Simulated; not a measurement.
`OBC=S` + ethanol → `CCOBO` + `C=S`  (ligand exchange at a B–C bond)

Computed with an electronic-structure code on PBE0-D4/def2-TZVP structures; ΔE is electronic, products minus reactants. CCSD(T)/CBS is the MP2 limit (def2-TZVPP, def2-QZVPP) plus CCSD(T) − MP2 in def2-TZVPP, frozen cores. This one scheme is used for every species. Each species was taken in one conformer, which may not be the lowest.

`OBC=S`:

Z-matrix (Å, degrees):
```
B
C 1 1.568
O 1 1.350 2 116.9
H 1 1.198 2 121.3 3 -180.0
S 2 1.614 1 122.4 3 179.9
H 2 1.094 1 118.8 3 -0.1
H 3 0.961 1 113.6 2 -180.0
```

`CCO`:

Cartesian coordinates in Å:
```
C -0.468 -0.437 0.651
C 0.609 0.226 -0.179
O 0.261 0.337 -1.544
H -0.144 -0.550 1.689
H -0.707 -1.425 0.253
H -1.385 0.161 0.655
H 1.524 -0.371 -0.159
H 0.859 1.211 0.240
H -0.550 0.849 -1.606
```

`CCOBO`:

Cartesian coordinates in Å:
```
C -1.547 0.512 0.580
C -0.669 -0.611 0.084
O 0.699 -0.301 0.286
B 1.536 -0.060 -0.753
O 2.833 0.255 -0.511
H -2.601 0.245 0.471
H -1.351 0.717 1.634
H -1.365 1.427 0.012
H -0.853 -0.807 -0.979
H -0.878 -1.533 0.634
H 1.165 -0.118 -1.891
H 3.030 0.275 0.431
```

`C=S`:

Cartesian coordinates in Å:
```
C -0.042 0.098 0.023
S 0.574 -1.337 -0.320
H -0.341 0.803 -0.753
H -0.191 0.436 1.049
```

```csv
species,CCSD(T)/CBS(def2) energy (Eh)
`OBC=S`,-537.61773
`CCO`,-154.88256
`CCOBO`,-255.55843
`C=S`,-436.98974
```

(1) Work out ΔE.

Largest T1 diagnostic among the species: 0.016.

Results:

(1) ΔE = (-255.55843) + (-436.98974) − (-537.61773) − (-154.88256) = -0.04788 Eh = -30.0 kcal/mol.

In def2-TZVPP, CCSD(T) changes the Hartree–Fock value by +2.1 kcal/mol (the triples alone add +0.3 kcal/mol) and MP2 changes it by +2.2 kcal/mol.

Wall times of runs on species here (4 to 12 atoms): PBE0-D4/def2-TZVPP single point (4 runs), 0.6 to 2.7 s each on 2 to 4 threads; MP2/def2-QZVPP single point (3 runs), 15 to 25 s each on 2 to 4 threads; CCSD(T)/def2-QZVPP single point, 19 s on 2 threads; PBE0-D4/def2-TZVP vibrational analysis (3 runs), 12 to 80 s each on 2 threads. The processor was Arm Neoverse V1 (where recorded). Some hosts were shared, so the times are rough. The program was a development build.
